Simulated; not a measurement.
Program: an electronic-structure code.

Input:

```yaml
crystal:
  periodic: [false, false, false]
  atoms:
    - { symbol: C, position_ang: [-1.037092, 0.42805, -0.433423] }
    - { symbol: C, position_ang: [0.094062, 0.230261, 0.235718] }
    - { symbol: Te, position_ang: [0.94313, -1.685335, 0.536444] }
    - { symbol: H, position_ang: [-1.565681, -0.3808, -0.945822] }
    - { symbol: H, position_ang: [-1.482088, 1.426192, -0.492881] }
    - { symbol: H, position_ang: [0.608963, 1.056684, 0.73355] }
    - { symbol: H, position_ang: [2.500006, -1.143052, 0.320714] }
magnetization:
  spin_polarized: true
  initial_magnetization: 1
basis:
  gaussian: { orbitals: def2-SVP }
hamiltonian:
  xc: cam_b3lyp
  dispersion: d4
neb:
  order_check: false
  images: 9
  f_tol: 0.05
  max_iterations: 8
  initial_path: idpp
  final_atoms:
    - { symbol: C, position_ang: [-1.03855925, 0.42796069, -0.43151953] }
    - { symbol: C, position_ang: [0.09625528, 0.22822872, 0.23065821] }
    - { symbol: Te, position_ang: [0.94149568, -1.68882115, 0.53020062] }
    - { symbol: H, position_ang: [-1.47721039, 1.4288478, -0.49299795] }
    - { symbol: H, position_ang: [-1.5759149, -0.37909576, -0.93779105] }
    - { symbol: H, position_ang: [0.61657291, 1.05525166, 0.72180977] }
    - { symbol: H, position_ang: [2.49866066, -1.14037195, 0.33393993] }
```

Run as:

```bash
$ dft run input.yaml --threads 1 --pin off --max-ram 2048MiB --backend cpu --events-out ev --progress --plain --runs-dir out
```

**Question.** What happens when this is run?

**Answer.** The input was rejected before any iteration.

```
Error: a molecule whose nuclei and cores have a total charge of 40 cannot have a net charge of 0 together with 1 unpaired electrons
```

Run time: the CAM-B3LYP-D4/def2-SVP path search behind this (7 atoms in its input) lasted 0.02 s of wall time on one thread of Intel Xeon 6975P-C (Granite Rapids). The host was shared, and the program was a development build.
